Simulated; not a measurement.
Reactions of CH$_{8}$O$_{2}$Si$_{2}$ (`C[SiH](O)O[SiH3]`).

Computed with an electronic-structure code on PBE0-D4/def2-TZVP structures; ΔE is electronic, products minus reactants. CCSD(T)/CBS is the MP2 limit (def2-TZVPP, def2-QZVPP) plus CCSD(T) − MP2 in def2-TZVPP, frozen cores. This one scheme is used for every species. Functionals use def2-TZVPP. Elements past krypton have def2 core potentials. For Br, Ge, In outer-core shells are correlated without core-valence functions, which leaves a few kJ/mol of doubt a bond. Scalar relativity is left out up to krypton. Each species was taken in one conformer, which may not be the lowest.

```json
{"reaction": "`C[SiH](O)O[SiH3]` → `C[SiH](O)O` + `[SiH2]`", "ωB97X-V (kJ/mol)": "348", "CCSD(T)/CBS(def2) (kJ/mol)": "339"}
{"reaction": "`C[SiH](O)O[SiH3]` + NH₃ → `C[SiH](N)O[SiH3]` + H₂O", "ωB97X-V (kJ/mol)": "47", "CCSD(T)/CBS(def2) (kJ/mol)": "45"}
{"reaction": "`C[SiH](O)O[SiH3]` → `OC(O)[SiH2][SiH3]`", "ωB97X-V (kJ/mol)": "463", "CCSD(T)/CBS(def2) (kJ/mol)": "483"}
{"reaction": "`C[SiH](O)O[SiH3]` + HBr → `O[SiH](Br)O[SiH3]` + CH₄", "ωB97X-V (kJ/mol)": "-106", "CCSD(T)/CBS(def2) (kJ/mol)": "-108"}
{"reaction": "`C[SiH](O)O[SiH3]` + `C=C[SiH](O)O` → `C=C[Si@@H](O)O[Si@@H](C)O` + silanol", "ωB97X-V (kJ/mol)": "-2", "CCSD(T)/CBS(def2) (kJ/mol)": "-1"}
{"reaction": "`C[SiH](O)O[SiH3]` + `[CH3][InH][PH2]` → `C[SiH](O)P` + `[CH3][InH][O][SiH3]`", "ωB97X-V (kJ/mol)": "99", "CCSD(T)/CBS(def2) (kJ/mol)": "99"}
{"reaction": "`C[SiH](O)O[SiH3]` + CH₃OH → `CO[SiH](O)O[SiH3]` + CH₄", "ωB97X-V (kJ/mol)": "-119", "CCSD(T)/CBS(def2) (kJ/mol)": "-120"}
{"reaction": "`C[SiH](O)O[SiH3]` → silanol + `C[Si]O`", "ωB97X-V (kJ/mol)": "325", "CCSD(T)/CBS(def2) (kJ/mol)": "319"}
{"reaction": "`C[SiH](O)O[SiH3]` + `[BH2][AlH2]` → `[BH2][AlH][SiH3]` + `C[SiH](O)O`", "ωB97X-V (kJ/mol)": "92", "CCSD(T)/CBS(def2) (kJ/mol)": "93"}
{"reaction": "`C[SiH](O)O[SiH3]` + `[OH][GeH3]` → `C[SiH](O)[GeH2][OH]` + silanol", "ωB97X-V (kJ/mol)": "130", "CCSD(T)/CBS(def2) (kJ/mol)": "130"}
```

Largest T1 diagnostic: 0.014, for `[SiH2]`.

Wall-clock times of runs on species here (2 to 18 atoms): PBE0-D4/def2-TZVPP single point (23 runs), 0.2 to 9 s each on 2 to 4 threads, plus one NVIDIA H100 GPU for 4 of the runs; PBE0-D4/def2-TZVP vibrational analysis (17 runs), 0.8 s to 3.4 min each on 2 to 4 threads, plus one NVIDIA H100 GPU for one of the runs. They ran on various AMD EPYC, Arm Neoverse and Intel Xeon processors (where recorded). Some hosts and some GPUs were shared, and the program was a development build.
